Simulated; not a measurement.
Saddle point of CH₇BN₂, closed shell (CH₇BN₂ ([CH3][B]([NH2])[NH2]) → CH₄BN ([CH3][B][NH]) + NH₃ (still joined by a long B–N bond); bonds formed: N2–H4; bonds broken: N3–H4; bonds weakened to dative contacts: B1–N2), PBE0-D4/def2-TZVP structure:

```json
{"atom": "B1", "x (Å)": "-0.1113", "y (Å)": "-0.1766", "z (Å)": "0.1792"}
{"atom": "N2", "x (Å)": "1.4572", "y (Å)": "0.0514", "z (Å)": "0.0833"}
{"atom": "N3", "x (Å)": "-0.0856", "y (Å)": "-1.1041", "z (Å)": "1.1751"}
{"atom": "H4", "x (Å)": "1.2480", "y (Å)": "-0.7889", "z (Å)": "0.9632"}
{"atom": "C5", "x (Å)": "-1.1515", "y (Å)": "0.5730", "z (Å)": "-0.7230"}
{"atom": "H6", "x (Å)": "1.9250", "y (Å)": "-0.2486", "z (Å)": "-0.7637"}
{"atom": "H7", "x (Å)": "1.8184", "y (Å)": "0.9559", "z (Å)": "0.3619"}
{"atom": "H8", "x (Å)": "-0.8662", "y (Å)": "-1.5745", "z (Å)": "1.6051"}
{"atom": "H9", "x (Å)": "-2.1777", "y (Å)": "0.2806", "z (Å)": "-0.4935"}
{"atom": "H10", "x (Å)": "-0.9775", "y (Å)": "0.3724", "z (Å)": "-1.7858"}
{"atom": "H11", "x (Å)": "-1.0789", "y (Å)": "1.6593", "z (Å)": "-0.6019"}
```

Energies are electronic, without zero-point energy. Barriers and step energies count from the start structure reached by relaxing down the imaginary mode; all methods use the PBE0-D4 structures, on which another method's saddle can fall below an end. Basis: def2-TZVPP, with def2-QZVPP for the basis limit; cores frozen in the correlated methods. B3LYP uses VWN-RPA correlation. Extrapolation: Hartree–Fock as exp(−7.88 √X), correlation as X^−2.97.

| method | barrier (eV) | step energy (eV) |
| --- | --- | --- |
| SPW92 | 2.161 | 1.987 |
| PBE-D4 | 2.277 | 1.929 |
| BLYP-D4 | ? | 1.932 |
| r2SCAN-D4 | 2.464 | 2.034 |
| B97M-V | 2.589 | 2.036 |
| PBE0-D4 | 2.481 | 2.060 |
| B3LYP-D4 | 2.553 | 2.048 |
| r2SCAN0-D4 | 2.594 | 2.120 |
| BHLYP-D4 | 2.791 | 2.189 |
| CAM-B3LYP-D4 | 2.614 | 2.118 |
| wB97X-V | 2.603 | 2.097 |
| wB97M-V | 2.556 | 2.049 |
| B2PLYP | 2.551 | 2.031 |
| PBE-QIDH | 2.574 | 2.097 |
| RPA on PBE | ? | 1.941 |
| HF | 3.158 | 2.326 |
| MP2 | ? | 1.999 |
| CCSD | 2.656 | 2.061 |
| CCSD(T) | 2.538 | 1.991 |

Q: Fill in the withheld barriers. (An estimate is asked for; the value comes from the calculation.)

A: Computed: MP2 2.489; BLYP-D4 2.395; RPA on PBE 2.485 eV. Each is the energy of the saddle less that of the start structure, by the same method.

For comparison, the barrier by CCSD(T) at an estimated basis limit (MP2 extrapolated from triple and quadruple zeta, plus CCSD(T) − MP2 in triple zeta) is 2.564 eV.

T1 diagnostic: at most 0.014.

Labels in which every atom is bracketed show which atoms are joined, not bond orders.

For scale, one of the runs: CCSD(T)/def2-TZVPP, 222 basis functions, launched by `dft run in.yaml --threads 4 --pin off --events-out ev --progress --plain --max-ram 9574MiB`. Hardware: 4 CPU threads of an Intel Xeon, shared host. Wall time 74 s; peak host memory 3.7 GiB.
